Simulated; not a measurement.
Computed with an electronic-structure code on PBE0-D4/def2-TZVP structures; ΔE is electronic, products minus reactants. CCSD(T)/CBS is the MP2 limit (def2-TZVPP, def2-QZVPP) plus CCSD(T) − MP2 in def2-TZVPP, frozen cores. DFT in def2-TZVPP. B3LYP here is the variant with VWN-RPA as its local correlation; programs differ in this. One conformer a species, not always the lowest.

Reaction (ligand exchange at the Si–C bond): `OC1=C([SiH2]Cl)C1` + `C=CCN` → `C=CCN[SiH2]Cl` + `OC1=CC1`

(1) Is it downhill or uphill in electronic energy at CCSD(T)/CBS, and by how much? (Estimate.)

(2) What do these levels give: PBE-D4, PBE0-D4, B3LYP-D4, ωB97X-V, ωB97M-V, r2SCAN, B3LYP, HF/def2-TZVPP, MP2/def2-TZVPP, HF/def2-QZVPP, HF/CBS(def2), MP2/CBS(def2)? (An estimate is asked.)

Largest T1 diagnostic among the species: 0.012.

Answers

(1) The calculation gave: Downhill: ΔE = -36.2 kJ/mol.

(2) The calculation gave: PBE-D4 -31.9, PBE0-D4 -34.2, B3LYP-D4 -36.6, ωB97X-V -37.7, ωB97M-V -38.6, r2SCAN -33.8, B3LYP -33.4, HF/def2-TZVPP -36.0, MP2/def2-TZVPP -35.1, HF/def2-QZVPP -36.4, HF/CBS(def2) -36.4, MP2/CBS(def2) -35.8 kJ/mol.

The D4 term adds −3.2 kJ/mol with B3LYP and −1.8 kJ/mol with PBE0; it sums over pairs of atoms, weighted by their polarisabilities, and B3LYP, whose exchange is more repulsive, gets the larger term.

Wall times of runs on species here: PBE0-D4/def2-TZVP vibrational analysis (3 runs), 63 s to 1.9 min each. They ran on 2 to 4 threads of Arm Neoverse V2 or Intel Xeon 6975P-C (where recorded). Some shared hosts; development build.
